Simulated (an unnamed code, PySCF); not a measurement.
Al(Cl)(Me)(SiH3) (CH6AlClSi), SMILES [CH3][Al]([Cl])[SiH3]. Atoms are numbered in the order given.

```xyz
10

Al    -0.0315    -0.2163     0.3736
Cl     1.8237    -0.6080    -0.5745
C     -0.3900    -1.0651     2.0870
H      0.3925    -1.7842     2.3731
H     -1.3590    -1.5920     2.0717
H     -0.4607    -0.3033     2.8828
Si    -1.5211     1.3062    -0.8304
H     -2.8087     1.5319    -0.0979
H     -1.8547     0.7602    -2.1855
H     -0.8679     2.6400    -1.0304
```
Charge 0, spin multiplicity 1.

Geometry optimised at PBE0-D3(BJ)/def2-SVP. The structure was generated by enumeration; whether it is a known compound was not checked.

Vertical ionisation energy (IE) and electron affinity (EA) in eV. Rows of orbital energies are one-electron estimates. Where ΔSCF, EOM or ADC give a negative EA the extra electron is unbound and the value depends on the basis.

```
level                                                                   IE     EA
-------------------------------------------------------------------  -----  -----
−ε(HOMO), −ε(LUMO), HF/def2-TZVP (PySCF)                             10.16  -1.20
−ε(HOMO), −ε(LUMO), PBE/def2-TZVP (PySCF)                             6.45   2.37
ΔSCF, PBE0/def2-SVPD (unnamed code), final states of multiplicity 2 and 2   9.48   0.16
ΔSCF, PBE/def2-SVPD (unnamed code), final states of multiplicity 2 and 2    9.18   0.18
```

**Question.** What vertical singlet–triplet gap does ΔSCF give with PBE0/def2-SVPD (unnamed code) and with PBE/def2-SVPD (unnamed code)? (Estimate from the structure and the level; the computed values follow.)

**Answer.** 4.01 and 3.78 eV (triplet above singlet where positive).
